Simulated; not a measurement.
Someone meant to run MP2/def2-SVP on O2, charge -1, doublet, geometry from GFN2-xTB (a state made from the parent by changing its charge; the spin is typed, not shown lowest) (a gas-phase anion, which may not be bound at this level).

The program was given this input:
Input:
```yaml
crystal:
  periodic: [false, false, false]
  atoms:
    - {symbol: O, position_ang: [-0.00000000, -0.00000000, -0.67067238]}
    - {symbol: O, position_ang: [0.00000000, 0.00000000, -0.26826895]}
basis:
  gaussian:
    orbitals: def2-SVP
total_charge: -1
magnetization: {spin_polarized: true, initial_magnetization: 1}
correlation: {method: mp2}
```

The log (banner, timings and long lists left out):

```
Functional definition: HF
259 factors; integrals over basis functions are off by at most 2.6e-4 eV
mean field evaluation 1: about -3671.1706 eV, gradient 2.2e1 eV
mean field evaluation 2: about -3671.2375 eV, gradient 2.2e1 eV
mean field evaluation 4: about -3673.1056 eV, gradient 7.6e-1 eV
mean field evaluation 8: about -3673.1104 eV, gradient 9.3e-4 eV
mean field evaluation 16: about -3673.1104 eV, gradient 1.9e-5 eV
mean field evaluation 32: about -3665.4813 eV, gradient 4.9e1 eV
mean field evaluation 64: about -3674.5296 eV, gradient 5.9e0 eV
mean field evaluation 96: about -3674.2497 eV, gradient 8.4e-6 eV
mean field evaluation 128: about -3674.6341 eV, gradient 3.7e0 eV
mean field evaluation 160: about -3675.2317 eV, gradient 1.9e-1 eV
mean field evaluation 192: about -3673.1824 eV, gradient 9.4e-1 eV
mean field evaluation 224: about -3673.5391 eV, gradient 3.9e-5 eV
a density is far from that of the atoms, so the factors are made again for it
287 factors; integrals over basis functions are off by at most 1.4e-4 eV
mean field evaluation 256: about -3675.1478 eV, gradient 1.6e-4 eV
mean field evaluation 288: about -3673.2957 eV, gradient 1.2e0 eV
mean field evaluation 320: about -3674.6267 eV, gradient 2.6e0 eV
mean field evaluation 352: about -3674.6326 eV, gradient 3.2e-4 eV
mean field evaluation 384: about -3674.2509 eV, gradient 7.3e-2 eV
mean field evaluation 416: about -3675.1168 eV, gradient 2.0e0 eV
mean field evaluation 448: about -3674.6325 eV, gradient 2.8e-2 eV
mean field evaluation 480: about -3674.2497 eV, gradient 1.7e-1 eV
mean field evaluation 512: about -3673.0365 eV, gradient 2.9e-1 eV
mean field -3675.22828891 eV, -135.0621484582 hartree, gradient 5.8e-6 eV, S^2 1.752003; 23 other end points of the search recorded, 0 dependent functions left out
2 core orbitals not correlated
reference -3675.22828891 eV, -135.0621484582 hartree; 7, 6 occupied and 19, 20 virtual orbitals, 287 factors
second order -5.37021198 eV of doubles, -0.00000000 eV of singles
Total energy: -3680.59850089 eV, -135.2595001085 hartree
```

Question: Why isn't this the intended calculation, and what should change?

Answer: Two atoms were placed far too close. The run ends without an error, but with the wrong result: -135.25950 Eh against -149.79518 Eh for the correct input (14.54 Eh). Signs: <S^2> 1.75 in place of 0.77. Mend: move them back to a bonding distance.
Input:
```diff
-    - {symbol: O, position_ang: [0.00000000, 0.00000000, -0.26826895]}
+    - {symbol: O, position_ang: [0.00000000, 0.00000000, 0.67067238]}
 basis:
```
